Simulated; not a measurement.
A set of 12 reactions (group exchange), with CCSD(T)/CBS values in kJ/mol:

| reaction | ΔE |
| --- | --- |
| `OC(O)(O)[SiH3]` + `CO[SiH](F)[SiH3]` → `F[SiH]([SiH3])O[SiH3]` + `CC(O)(O)O` | -207.9 |
| `O/C=[N]/[GaH2]` + `[OH][GaH2]` → `[OH][GaH][GaH2]` + `N=CO` | -3.5 |
| `C=[CH][GeH2][SiH3]` + `C#CC` → `C#[C][GeH2][SiH3]` + `C=CC` | -19.2 |
| `F[SiH]1[CH2][AlH]1` + `C[SiH3]` → `C[SiH2][SiH]1[CH2][AlH]1` + H–F | 110.4 |
| `C[CH2][GaH][SeH]` + `CC1=NC1` → `[SeH]C1=NC1` + `C[CH2][GaH][CH3]` | 146.4 |
| `FC([SiH3])Br` + `CF` → `FCC([SiH3])Br` + H–F | -80.9 |
| `C=C(F)[SiH2]Cl` + `CS[Si](F)(F)Cl` → `F[Si](F)(Cl)S[SiH2]Cl` + `C=C(C)F` | -101.9 |
| `[SiH3]B[CH2][SnH3]` + CH₃OH → `OCB[SiH3]` + `[CH3][SnH3]` | 43.2 |
| `O=C([SiH3])S[SiH3]` + `C[SiH]1B[SiH2]1` → `C[SiH]1[SiH2]B1[SiH3]` + `O=C([SiH3])S` | 40.8 |
| `BB1C=C1` + `FCC(F)Br` → `FB1C=C1` + `BCC(F)Br` | -193.5 |
| `C[SiH2]C=N` + `[CH3][AlH2]` → `C[SiH2][CH2][AlH2]` + `C=N` | -23.3 |
| `[F][Zn][BH][SiH3]` + `BO` → `OBB[SiH3]` + `[F][ZnH]` | 12.6 |

Calculated with an electronic-structure code (gas phase, PBE0-D4/def2-TZVP geometries, no zero-point term in ΔE). CBS: MP2 limit from def2 TZ/QZ plus the TZ coupled-cluster correction, frozen cores. This one scheme is used for every species. DFT in def2-TZVPP. B3LYP here is the variant with VWN-RPA as its local correlation; programs differ in this. def2 core potentials past Kr. For Br, Ga, Ge, Se, Sn outer-core shells are correlated without core-valence functions, which leaves a few kJ/mol of doubt a bond. Scalar relativity is left out up to krypton. Each species was taken in one conformer, which may not be the lowest.

(1) Give the mean, mean absolute and largest difference (level minus CCSD(T)/CBS, kJ/mol) for: PBE-D4, r2SCAN-D4, ωB97X-V, PBE, r2SCAN, B3LYP, HF/def2-TZVPP, MP2/def2-TZVPP, SCS-MP2/def2-TZVPP, CCSD/def2-TZVPP, HF/def2-QZVPP, SCS-MP2/def2-QZVPP, HF/CBS(def2), MP2/CBS(def2). (Best estimate.)

The largest T1 diagnostic in the set is 0.018, for `[F][ZnH]` (customary mark 0.02).

CCSD(T)/CBS is a level of theory with its own doubt, and the functionals carry their triple-zeta basis error, so these figures describe this set and don't rank the functionals.

## Answers

(1) Computed: 
```json
{"level": "PBE-D4", "mean": "2.3", "mean absolute": "9.9", "largest": "27.7"}
{"level": "r2SCAN-D4", "mean": "2.0", "mean absolute": "5.6", "largest": "18.9"}
{"level": "ωB97X-V", "mean": "2.4", "mean absolute": "5.6", "largest": "16.5"}
{"level": "PBE", "mean": "3.8", "mean absolute": "10.8", "largest": "28.5"}
{"level": "r2SCAN", "mean": "2.4", "mean absolute": "6.0", "largest": "20.6"}
{"level": "B3LYP", "mean": "5.6", "mean absolute": "9.6", "largest": "31.2"}
{"level": "HF/def2-TZVPP", "mean": "3.7", "mean absolute": "12.3", "largest": "35.8"}
{"level": "MP2/def2-TZVPP", "mean": "-1.8", "mean absolute": "4.9", "largest": "11.8"}
{"level": "SCS-MP2/def2-TZVPP", "mean": "0.4", "mean absolute": "3.8", "largest": "11.5"}
{"level": "CCSD/def2-TZVPP", "mean": "-0.4", "mean absolute": "2.6", "largest": "-6.6"}
{"level": "HF/def2-QZVPP", "mean": "4.0", "mean absolute": "12.8", "largest": "38.8"}
{"level": "SCS-MP2/def2-QZVPP", "mean": "0.6", "mean absolute": "3.5", "largest": "12.0"}
{"level": "HF/CBS(def2)", "mean": "4.0", "mean absolute": "12.9", "largest": "39.2"}
{"level": "MP2/CBS(def2)", "mean": "-1.4", "mean absolute": "5.0", "largest": "-11.0"}
```

Wall-clock times of runs on species here (2 to 14 atoms): PBE-D4/def2-TZVPP single point (47 runs), 0.2 to 7 s each on 2 to 4 threads, plus one NVIDIA H100 GPU for one of the runs; r2SCAN-D4/def2-TZVPP single point (47 runs), 0.5 to 11 s each on 2 to 4 threads, plus one NVIDIA H100 GPU for one of the runs; wB97X-V/def2-TZVPP single point (47 runs), 0.4 to 18 s each on 2 to 4 threads, plus one NVIDIA H100 GPU for one of the runs; PBE0-D4/def2-TZVP relaxation (47 runs), 0.76 s to 1.9 min each on 2 to 4 threads, plus one NVIDIA H100 GPU for 2 of the runs; CCSD(T)/def2-QZVPP single point (8 runs), 0.75 s to 9.2 min each on 2 threads, plus one NVIDIA H100 GPU for one of the runs; PBE0-D4/def2-TZVP vibrational analysis (32 runs), 1.2 s to 3.9 min each on 2 to 4 threads. They ran on various AMD EPYC, Arm Neoverse and Intel Xeon processors (where recorded). Some hosts and some GPUs were shared, so the times are rough. The program was a development build.
